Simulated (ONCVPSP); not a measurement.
**nobelium (No), ONCV: configuration errors across variants**

| Item | Value |
| --- | --- |
| Element | nobelium |
| Generator | ONCVPSP 4.0.1 |
| Type | optimised norm-conserving Vanderbilt (ONCV) |
| Functional | Wu-Cohen |
| Relativity | scalar-relativistic |
| Frozen core | [Xe] 4f14 |
| Valence charge | 34 |
| Reference configuration | 5d10 5f14 6s2 6p6 7s1 (charge +1) |
| Partial waves | 6s+7s: rc 1.90 bohr, ncon 4, nbas 8, qcut 5.5 1/bohr, 3 projectors, debl 3.1 Ha; 6p: rc 1.55 bohr, ncon 4, nbas 7, qcut 5 1/bohr, 1 projector; 5d: rc 1.20 bohr, ncon 4, nbas 9, qcut 10.3 1/bohr, 2 projectors, debl 0.8 Ha; 5f: rc 1.15 bohr, ncon 3, nbas 8, qcut 13.6 1/bohr, 2 projectors, debl 3.2 Ha |
| Local potential | polynomial inside 0.90 bohr (lpopt 5, dvloc0 3 Ha) |
| Core correction | none |

In the d channel the program set the typed energies aside and used -5.642, 0.250 Ha.

All-electron excitation energies from the reference (eV): (1) 5d10 5f14 6s2 6p6 7s2 -6.877; (2) 5d10 5f14 6s2 6p6 7s0 12.795; (3) 5d10 5f13 6s2 6p6 7s0 41.534; (4) 5d9 5f14 6s2 6p6 7s2 147.080.

1 further variants failed, have other tests or another functional or relativity, and are left out.

A true bound ghost makes a file unfit for plane-wave use even where its test errors are small: the radial tests pick states by their node count and pass the ghost by.

Errors AE − PS in meV (a dash: test not solved or not reliable):

| change | (1) | (2) | (3) | (4) | bound ghosts | GHOST(+) flags above zero |
| --- | --- | --- | --- | --- | --- | --- |
| base | +5.5 | -9.1 | +38 | -272 | s, p | none |
| f: ncon 4, nbas 9 | +5.5 | -9.1 | +39 | -263 | s, p | none |
| local potential polynomial inside 0.95 bohr (lpopt 5, dvloc0 0 Ha) | +5.5 | -9.1 | +36 | -278 | s, p | none |
| s: qcut 6.3; p: qcut 5.8; d: qcut 11.9; f: qcut 15.7 | +5.5 | -9.0 | +33 | -335 | s, p | none |
| all radii scaled by about 1.03 (s 1.96, p 1.60, d 1.24, f 1.20 bohr); local potential polynomial inside 0.94 bohr (lpopt 5, dvloc0 3 Ha) | +5.5 | -9.1 | +36 | -271 | s, p | d |
| s: rc 1.92 | +5.5 | -9.1 | +38 | -271 | s, p | none |
| d: rc 1.06 | +5.5 | -9.1 | +38 | -324 | s, p | none |

Task: Give the same row for: p: qcut 3.2.

Result: +5.5, -9.1, +42, -265; bound ghosts: s, p; GHOST(+) flags above zero: none.

Cost: 7 timed runs behind this took 6.2 to 6.9 s of wall time each (median 6.7 s), on one thread (processor not recorded).
